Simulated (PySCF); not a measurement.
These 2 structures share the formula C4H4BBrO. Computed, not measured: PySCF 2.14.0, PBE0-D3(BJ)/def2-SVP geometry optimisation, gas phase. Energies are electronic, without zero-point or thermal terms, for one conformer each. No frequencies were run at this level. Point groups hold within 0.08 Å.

**Question.** Order them by energy at this level, lowest first, and give relative energies in kcal/mol.
A. `Bc1ccoc1Br`
B. `c1(Br)ccc(o1)B`

**Answer.** B (0.0), A (3.4).

```json
{"SMILES": "Bc1ccc(Br)o1", "E (Eh)": "-2827.93745", "E rel (kcal/mol)": "0.0", "dipole (D)": "2.14", "point group": "Cs", "A, B, C (MHz)": "6010, 947.4, 818.4"}
{"SMILES": "Bc1ccoc1Br", "E (Eh)": "-2827.93210", "E rel (kcal/mol)": "3.4", "dipole (D)": "1.55", "point group": "Cs", "A, B, C (MHz)": "3598, 1305, 957.8"}
```

**Question.** How do the relative energies change in single points at B97-2/pcSseg-1 (no added dispersion term) on the same geometries?

**Answer.** 
| SMILES | PBE0-D3(BJ)/def2-SVP (kcal/mol) | B97-2/pcSseg-1 (kcal/mol) | shift |
| --- | --- | --- | --- |
| Bc1ccc(Br)o1 | 0.0 | 0.0 | 0.0 |
| Bc1ccoc1Br | 3.4 | 3.9 | +0.5 |

Each column counts from its own lowest isomer. The order is unchanged; the largest shift is 0.5 kcal/mol.

Wall time of the runs with 11 atoms in the input: B97-2/pcSseg-1 NMR shielding (2 runs), 19 to 38 s each; PBE0-D3(BJ)/def2-SVP geometry optimisation (2 runs), 86 s to 1.8 min each. They ran on one thread of Arm Neoverse V1 or Intel Xeon at 2.7 GHz. The times give a sense of scale, and aren't a controlled comparison. The hosts were shared with other jobs.
